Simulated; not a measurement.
CH3BBrClSi, SMILES `ClB1[SiH2]C1Br`. The species carries charge 0 and has multiplicity 1.

```json
{"atom": "Cl1", "x (Å)": "1.203", "y (Å)": "-2.259", "z (Å)": "1.028"}
{"atom": "B2", "x (Å)": "0.344", "y (Å)": "-0.799", "z (Å)": "0.736"}
{"atom": "Si3", "x (Å)": "0.596", "y (Å)": "1.026", "z (Å)": "0.129"}
{"atom": "C4", "x (Å)": "-0.750", "y (Å)": "-0.378", "z (Å)": "-0.199"}
{"atom": "Br5", "x (Å)": "-1.409", "y (Å)": "-1.374", "z (Å)": "-1.693"}
{"atom": "H6", "x (Å)": "-0.122", "y (Å)": "2.241", "z (Å)": "0.573"}
{"atom": "H7", "x (Å)": "1.698", "y (Å)": "1.332", "z (Å)": "-0.815"}
{"atom": "H8", "x (Å)": "-1.559", "y (Å)": "0.211", "z (Å)": "0.241"}
```

**Question.** List the harmonic frequencies (cm⁻¹, unscaled) at PBE0-D4/def2-TZVP. (Estimate.)

**Answer.** The calculation gave: 78, 138, 180, 364, 435, 459, 497, 560, 605, 717, 745, 885, 930, 1112, 1310, 2235, 2264, 3111.

**Question.** Is this a minimum?

**Answer.** Yes, all 18 modes are real.

**Question.** Give the ideal-gas thermochemistry at 298.15 K and 1 bar (rigid rotor, harmonic oscillator; point group C1, symmetry number 1).

**Answer.** Zero-point energy 99.5 kJ/mol; H(298) − E = 119.4 kJ/mol; entropy 355.9 J/(mol·K), of which translation 172.9, rotation 123.0, vibration 60.0; G(298) − E = 13.3 kJ/mol. Modes under 100 cm⁻¹ are hindered rotations or soft bends, so the harmonic entropy is rough.

Wall times of runs on this molecule (8 atoms): PBE0-D4/def2-TZVP relaxation, 96 s; PBE0-D4/def2-TZVP vibrational analysis, 6 min. They ran on 4 threads (processor not recorded). The program was a development build.
